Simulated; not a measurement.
Reactions of AlH5SiZn, SMILES `[AlH2][SiH2][ZnH]`.

Gas-phase electronic energies from the program, PBE0-D4/def2-TZVP geometries. CCSD(T)/CBS is the MP2 limit (def2-TZVPP, def2-QZVPP) plus CCSD(T) − MP2 in def2-TZVPP, frozen cores. This one scheme is used for every species. Functionals use def2-TZVPP. For Br, Ge outer-core shells are correlated without core-valence functions, which leaves a few kJ/mol of doubt a bond. Scalar relativity is left out up to krypton. One conformer a species, not always the lowest.

```
                                                                     reaction  ωB97M-V (kJ/mol)  PBE-D4 (kJ/mol)  CCSD(T)/CBS(def2) (kJ/mol)
                      `[AlH2][SiH2][ZnH]` + H–F → `[F][ZnH]` + `[AlH2][SiH3]`               -51              -37                         -49
                       `[AlH2][SiH2][ZnH]` + H–F → `F[SiH2][AlH2]` + `[ZnH2]`               -79              -55                         -69
                      `[AlH2][SiH2][ZnH]` + `CF` → `FC[SiH2][ZnH]` + `[AlH3]`                35               55                          46
            `[AlH2][SiH2][ZnH]` + `O[SiH3]` → `O[SiH2][SiH2][ZnH]` + `[AlH3]`                18               20                          21
                       `[AlH2][SiH2][ZnH]` + H₂S → `[AlH2][SiH2]S` + `[ZnH2]`               -16               -6                         -12
                     `[AlH2][SiH2][ZnH]` + HBr → `[ZnH][Br]` + `[AlH2][SiH3]`              -122             -102                        -124
                       `[AlH2][SiH2][ZnH]` + HCl → `Cl[SiH2][ZnH]` + `[AlH3]`               -74              -49                         -65
`[AlH2][SiH2][ZnH]` + `O[SiH2][GeH3]` → `O[SiH2][SiH2][ZnH]` + `[AlH2][GeH3]`                 0                2                           2
            `[AlH2][SiH2][ZnH]` + `C#CCS` → `C#C[SiH2][AlH2]` + `S[CH2][ZnH]`                -5                6                          -9
                       `[AlH2][SiH2][ZnH]` + H₂O → `O[SiH2][AlH2]` + `[ZnH2]`               -35              -13                         -27
```

Largest T1 diagnostic: 0.018, for `[F][ZnH]`.

Wall-clock times of runs on species here (2 to 10 atoms): PBE-D4/def2-TZVPP single point (24 runs), 0.2 to 5.5 s each on 2 to 4 threads; B97M-V/def2-TZVPP single point (24 runs), 0.45 to 23 s each on 2 to 4 threads; CCSD(T)/def2-TZVPP single point (16 runs), 0.25 s to 2 min each on 2 threads, plus one NVIDIA H100 GPU for one of the runs; PBE0-D4/def2-TZVP vibrational analysis (23 runs), 0.8 s to 4.1 min each on 2 to 4 threads. They ran on various AMD EPYC and Arm Neoverse processors (where recorded). Some hosts and some GPUs were shared, so the times are rough. The program was a development build.
